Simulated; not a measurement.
Pa3+, 88 electrons, occupied as [Rn] 5f2. All-electron calculation, Dirac Kohn-Sham, PBEsol, spin-unpolarised, spherical densities, finite nucleus; open shells fill j = l - 1/2 first; Fermi nuclear charge, rms radius 5.6995 fm. Program: a radial shooting solver on a logarithmic mesh with Libxc functionals.

Unscreened Slater integrals over Kohn-Sham orbitals (cm^-1). Large and small components are both included. Empty in this configuration: 5f7/2.

F0(5f5/2,5f5/2): 135600
F2(5f5/2,5f5/2): 66632
F4(5f5/2,5f5/2): 43024
F0(5f5/2,6p3/2): 114870
F2(5f5/2,6p3/2): 53200
G2(5f5/2,6p3/2): 38143
G4(5f5/2,6p3/2): 27776
F0(5f5/2,6p1/2): 124190
G2(5f5/2,6p1/2): 47670
F0(5f5/2,6s1/2): 132180
G3(5f5/2,6s1/2): 44962
F0(5f5/2,5f7/2): 134010
F2(5f5/2,5f7/2): 65795
F4(5f5/2,5f7/2): 42459
G2(5f5/2,5f7/2): 65736
G4(5f5/2,5f7/2): 42428
G6(5f5/2,5f7/2): 30944
F0(6p3/2,6p3/2): 104690
F2(6p3/2,6p3/2): 57574
F0(6p3/2,6p1/2): 110440
G2(6p3/2,6p1/2): 57588
F0(6p3/2,6s1/2): 114920
G1(6p3/2,6s1/2): 68855
F0(6p3/2,5f7/2): 114020
F2(6p3/2,5f7/2): 53374
G2(6p3/2,5f7/2): 39074
G4(6p3/2,5f7/2): 28328
F0(6p1/2,6p1/2): 117790
F0(6p1/2,6s1/2): 123680
G1(6p1/2,6s1/2): 84989
F0(6p1/2,5f7/2): 123080
G4(6p1/2,5f7/2): 34376
F0(6s1/2,6s1/2): 130880
F0(6s1/2,5f7/2): 130830
G3(6s1/2,5f7/2): 45123
F0(5f7/2,5f7/2): 132480
F2(5f7/2,5f7/2): 65025
F4(5f7/2,5f7/2): 41947
F6(5f7/2,5f7/2): 30585

The calculation behind this took 0.18 s of wall time on one thread (processor not recorded).
